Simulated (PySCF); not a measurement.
All values below come from M06-2X/def2-TZVP // B3LYP-D3(BJ)/def2-SVP (PySCF). Gas-phase values, no solvent. One relaxed conformer stands for a flexible species; it need not be the lowest. Excitations are Tamm–Dancoff values on a coarser integration grid. The basis has no diffuse functions, so Rydberg states are missing or too high.

Reference species: [B(CH3)3(N(CH3)3)] (neutral, multiplicity 1).

```json
{
  "HOMO–LUMO gap": "9.88 eV",
  "T1 excitation (TDA)": "7.55 eV"
}
```

Changed species: [B(CH3)3(H2O)] (adduct with H2O; the reference has adduct with N(CH3)3).

### Question
Predict the effect on the HOMO–LUMO gap and T1 excitation (TDA).

### Answer
the HOMO–LUMO gap decreases by 0.23 eV, to 9.65 eV; the T1 excitation (TDA) drops by 0.63 eV, to 6.92 eV.
